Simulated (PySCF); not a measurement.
This PySCF input asks for the NMR shieldings of SMILES COCC[C@H](Br)CF, C$_{5}$H$_{10}$BrFO; the geometry comes from GFN2-xTB.

```python
import basis_set_exchange as bse
import numpy as np
from pyscf import gto, dft
from pyscf.prop import nmr

atoms = """
C     3.236463    0.071684   -0.042956
O     1.989471   -0.475750    0.298963
C     0.904022    0.268411   -0.197135
C    -0.381662   -0.382751    0.303617
C    -1.633740    0.278380   -0.240568
Br   -1.797193    2.119251    0.408458
C    -2.902614   -0.446318    0.185943
F    -2.927796   -1.695860   -0.374775
H     3.354295    1.081455    0.369254
H     3.367339    0.119338   -1.131330
H     3.990634   -0.584871    0.384989
H     0.923716    0.280379   -1.300431
H     0.966981    1.310716    0.155028
H    -0.384901   -1.429965   -0.009405
H    -0.381853   -0.360318    1.395680
H    -1.593849    0.352910   -1.330162
H    -2.937991   -0.577845    1.272782
H    -3.800081    0.077473   -0.159610
"""
names = dict.fromkeys(["C", "O", "Br", "F", "H"], "pcSseg-1")
basis = {el: gto.basis.parse(bse.get_basis(n, elements=[el], fmt="nwchem")) for el, n in names.items()}
mol = gto.M(atom=atoms, basis=basis, charge=0, verbose=0)
mf = dft.RKS(mol, xc="PBE0")
mf.grids.level = 2
mf.grids.alignment = dft.numint.BLKSIZE   # the property module wants whole blocks of grid points
mf.conv_tol = 1e-9
mf.kernel()

calc = nmr.RKS(mf)   # GIAO
C = mf.mo_coeff
Co = C[:, mf.mo_occ > 0]
resp = mf.gen_response(singlet=True, hermi=2)
def vind(x):   # induced exchange potential for any number of trial vectors
    d = np.einsum("pi,xij,qj->xpq", C, 2 * x.reshape(-1, C.shape[1], Co.shape[1]), Co, optimize=True)
    return np.einsum("xpq,pi,qj->xij", resp(d - d.transpose(0, 2, 1)), C, Co, optimize=True).ravel()
mo1, _ = nmr.rhf.solve_mo1(calc, with_cphf=vind)
sigma = calc.kernel(mo1)
for i, s in enumerate(sigma):   # ppm
    print("%2d %-2s %9.2f" % (i, mol.atom_pure_symbol(i), np.trace(s) / 3))
```

**Question.** What are the results?

**Answer.** 
```
 0 C     125.35
 1 O     311.88
 2 C     109.89
 3 C     146.79
 4 C     128.26
 5 Br   2271.03
 6 C      98.08
 7 F     402.13
 8 H      28.32
 9 H      28.35
10 H      27.77
11 H      28.29
12 H      27.75
13 H      29.10
14 H      29.92
15 H      27.83
16 H      27.13
17 H      26.73
```

These numbers come from an equivalent density-fitted implementation of the same equations, which agrees with the script to about 0.01 ppm for H and up to a few tenths of a ppm for heavy atoms, so last digits may differ.

Relativistic effects, spin–orbit coupling among them, are left out; they matter for Br and for the light atoms bonded to it.

Size and cost of the density-fitted run: 210 basis functions, 70 s wall time on 1 thread of an Arm Neoverse N1, shared host; peak memory 1 GiB.
